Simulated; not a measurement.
C₁₀H₂F₁₂MoO₆⁻, that is cis-MoO2(hfac)2 with one electron more. Charge -1, multiplicity 2. Geometry r2SCAN-D4/def2-SVP, that of the neutral singlet.

| atom | x (Å) | y (Å) | z (Å) |
| --- | --- | --- | --- |
| Mo1 | -1.229 | 1.485 | -1.048 |
| O2 | -2.897 | 1.460 | -1.264 |
| O3 | -0.701 | 2.891 | -1.803 |
| O4 | -1.275 | -0.483 | 0.042 |
| C5 | -0.733 | -1.568 | -0.266 |
| C6 | -0.629 | -2.570 | 0.894 |
| F7 | -1.839 | -2.852 | 1.374 |
| F8 | 0.098 | -2.014 | 1.876 |
| F9 | -0.037 | -3.710 | 0.528 |
| C10 | -0.211 | -1.906 | -1.532 |
| C11 | -0.268 | -0.993 | -2.572 |
| C12 | 0.207 | -1.382 | -3.976 |
| F13 | -0.799 | -1.258 | -4.842 |
| F14 | 0.647 | -2.644 | -4.013 |
| F15 | 1.199 | -0.576 | -4.355 |
| O16 | -0.687 | 0.215 | -2.522 |
| H17 | 0.213 | -2.894 | -1.703 |
| O18 | -1.257 | 2.132 | 0.865 |
| C19 | -0.521 | 1.955 | 1.896 |
| C20 | -1.148 | 2.545 | 3.164 |
| F21 | -2.330 | 1.972 | 3.391 |
| F22 | -1.331 | 3.857 | 3.006 |
| F23 | -0.369 | 2.350 | 4.233 |
| C24 | 0.708 | 1.317 | 1.952 |
| C25 | 1.319 | 0.856 | 0.766 |
| C26 | 2.652 | 0.096 | 0.842 |
| F27 | 3.564 | 0.674 | 0.062 |
| F28 | 2.451 | -1.157 | 0.401 |
| F29 | 3.130 | 0.032 | 2.088 |
| O30 | 0.860 | 0.973 | -0.392 |
| H31 | 1.210 | 1.195 | 2.910 |

In the def2 sets Mo takes a core potential; there is no spin–orbit coupling. Single mean-field runs in def2-TZVP are fitted with def2-universal-jkfit. At PBE-D4/def2-TZVP, BLYP-D4/def2-TZVP the gap within one spin of the charge -1 doublet nearly closes, so an electron or hole may be smeared out by delocalisation error.

Estimate the α-spin orbital energies around the gap (eV) with PBE-D4/def2-TZVP, BLYP-D4/def2-TZVP, PBE0-D4/def2-TZVP.


```json
{"orbital": "HOMO−5", "PBE-D4/def2-TZVP": "-3.78", "BLYP-D4/def2-TZVP": "-3.66", "PBE0-D4/def2-TZVP": "-5.40"}
{"orbital": "HOMO−4", "PBE-D4/def2-TZVP": "-3.67", "BLYP-D4/def2-TZVP": "-3.60", "PBE0-D4/def2-TZVP": "-5.33"}
{"orbital": "HOMO−3", "PBE-D4/def2-TZVP": "-3.48", "BLYP-D4/def2-TZVP": "-3.41", "PBE0-D4/def2-TZVP": "-5.13"}
{"orbital": "HOMO−2", "PBE-D4/def2-TZVP": "-3.29", "BLYP-D4/def2-TZVP": "-3.16", "PBE0-D4/def2-TZVP": "-4.56"}
{"orbital": "HOMO−1", "PBE-D4/def2-TZVP": "-3.20", "BLYP-D4/def2-TZVP": "-3.08", "PBE0-D4/def2-TZVP": "-4.48"}
{"orbital": "HOMO", "PBE-D4/def2-TZVP": "-0.42", "BLYP-D4/def2-TZVP": "-0.29", "PBE0-D4/def2-TZVP": "-1.09"}
{"orbital": "LUMO", "PBE-D4/def2-TZVP": "-0.39", "BLYP-D4/def2-TZVP": "-0.27", "PBE0-D4/def2-TZVP": "0.00"}
{"orbital": "LUMO+1", "PBE-D4/def2-TZVP": "0.56", "BLYP-D4/def2-TZVP": "0.65", "PBE0-D4/def2-TZVP": "1.25"}
{"orbital": "LUMO+2", "PBE-D4/def2-TZVP": "0.73", "BLYP-D4/def2-TZVP": "0.83", "PBE0-D4/def2-TZVP": "1.37"}
{"orbital": "LUMO+3", "PBE-D4/def2-TZVP": "1.31", "BLYP-D4/def2-TZVP": "1.40", "PBE0-D4/def2-TZVP": "1.97"}
{"orbital": "LUMO+4", "PBE-D4/def2-TZVP": "2.81", "BLYP-D4/def2-TZVP": "2.90", "PBE0-D4/def2-TZVP": "3.68"}
{"orbital": "LUMO+5", "PBE-D4/def2-TZVP": "3.04", "BLYP-D4/def2-TZVP": "3.15", "PBE0-D4/def2-TZVP": "4.06"}
{"orbital": "β HOMO", "PBE-D4/def2-TZVP": "-3.12", "BLYP-D4/def2-TZVP": "-2.99", "PBE0-D4/def2-TZVP": "-4.35"}
{"orbital": "β LUMO", "PBE-D4/def2-TZVP": "-0.10", "BLYP-D4/def2-TZVP": "0.00", "PBE0-D4/def2-TZVP": "0.68"}
```

Wall times with 31 atoms in the input: BLYP-D4/def2-TZVP single point, 15 s; PBE-D4/def2-TZVP single point, 17 s; PBE0-D4/def2-TZVP single point, 25 s. They ran on one NVIDIA H100 GPU, with 2 threads of AMD EPYC 7R13. Launch command: `dft run in.yaml --threads 2 --pin off --events-out ev --progress --plain --max-ram 32768MiB --backend cuda --devices 0, --max-vram 18GiB`. The times give a sense of scale, and aren't a controlled comparison. The hosts and some GPUs were shared with other jobs. The program was a development build.
